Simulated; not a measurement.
Species: neutral hydrogen. Configuration: 2p1 (not the ground configuration). Calculated with a radial shooting solver on a logarithmic mesh with Libxc functionals: scalar-relativistic Kohn-Sham, MS2 meta-GGA, spin-polarised, spherical densities, finite nucleus; open shells are filled with parallel spins first; meta-GGA in the generalised Kohn-Sham scheme; Gaussian nuclear charge, rms radius 0.8783 fm.

X-ray form factor f0, the Fourier transform of the density (f0(0) = 1):

| sin(theta)/lambda (1/angstrom) | f0 (electrons) |
|---|---|
| 0.05 | 0.578 |
| 0.1 | 0.117 |
| 0.15 | -0.007 |
| 0.2 | -0.014 |
| 0.25 | -0.008 |
| 0.3 | -0.004 |
| 0.4 | -0.001 |
| 0.5 | 0.000 |
| 0.6 | 0.000 |
| 0.8 | 0.000 |
| 1 | 0.000 |
| 1.25 | 0.000 |
| 1.5 | 0.000 |
| 2 | 0.000 |

Run time: the calculation behind this took 0.03 s on one thread (processor not recorded).
